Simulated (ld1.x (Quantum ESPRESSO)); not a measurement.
# Pseudopotential generation for bromine (Br): RRKJ, LDA (PZ), scalar-relativistic.

Br (Z = 35), norm-conserving RRKJ (Kleinman–Bylander form), made with ld1.x (Quantum ESPRESSO) 7.5 (LDA (PZ), scalar-relativistic). Core [Ne], reference 3s2 3p6 3d10 4s2 4p5. Waves: 3s (bound): rc 0.70 bohr; 3p (bound): rc 0.70 bohr; 3d (bound): rc 1.05 bohr. Local part: all-electron potential smoothed inside 0.90 bohr (lloc = -1). Core correction: a·sin(br)/r model core inside 0.50 bohr.

Occupied shells without a wave of their own: 4p, 4s. They enter only through the test configuration that unscreens the potential, and ld1.x also counts them in the model core charge.

All-electron outer shells of the reference configuration (LDA (PZ), scalar-relativistic, ld1.x):

| shell | level (eV) | outermost node (bohr) | outermost maximum (bohr) |
| --- | --- | --- | --- |
| 2s | -1730.55 | 0.06 | 0.16 |
| 2p | -1527.86 | – | 0.13 |
| 3s | -237.20 | 0.23 | 0.48 |
| 3p | -173.21 | 0.21 | 0.48 |
| 3d | -67.00 | – | 0.43 |
| 4s | -20.32 | 0.67 | 1.41 |
| 4p | -8.01 | 0.70 | 1.66 |

(1) Is a potential produced?

Results:

(1) No. ld1.x (Quantum ESPRESSO) 7.5 stopped with "run_pseudo: Errors in PS-KS equation": the pseudo-atom solver did not find the valence states with the expected number of nodes, which is the usual sign of a ghost state. Before that it printed "Warning: n=2, l=0 expected 1 nodes, found 2".

The run behind this lasted 1.2 s of wall time on one thread (processor not recorded).
